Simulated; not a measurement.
Rf IX, 96 electrons, occupied as [Rn] 5f10. Method: scalar-relativistic Kohn-Sham, PBEsol, spin-polarised, spherical densities, finite nucleus; open shells are filled with parallel spins first (spin-orbit coupling, left out, can overturn this in heavy ions); Fermi nuclear charge, rms radius 5.95 fm (estimated from 0.836 A^(1/3) + 0.57 fm); computed with a radial shooting solver on a logarithmic mesh with Libxc functionals.

Unscreened Slater integrals over Kohn-Sham orbitals (cm^-1). They are taken over the spin-up orbitals.

\begin{tabular}{lr}
integral & value \\ \hline
F0(5f,5f) & 234120 \\
F2(5f,5f) & 119760 \\
F4(5f,5f) & 79757 \\
F6(5f,5f) & 59193 \\
F0(5f,6p) & 176640 \\
F2(5f,6p) & 75315 \\
G2(5f,6p) & 39284 \\
G4(5f,6p) & 31117 \\
F0(5f,6s) & 200720 \\
G3(5f,6s) & 55611 \\
F0(6p,6p) & 153440 \\
F2(6p,6p) & 84893 \\
F0(6p,6s) & 165480 \\
G1(6p,6s) & 102220 \\
F0(6s,6s) & 182940 \\
\end{tabular}

Derived for the open shells (J is the average intra-shell exchange parameter used in DFT+U). 5f: F4/F2 = 0.666, F6/F2 = 0.494, J = (286 F2 + 195 F4 + 250 F6)/6435 = 10040 cm^-1.

The calculation behind this took 0.31 s on one thread (processor not recorded).
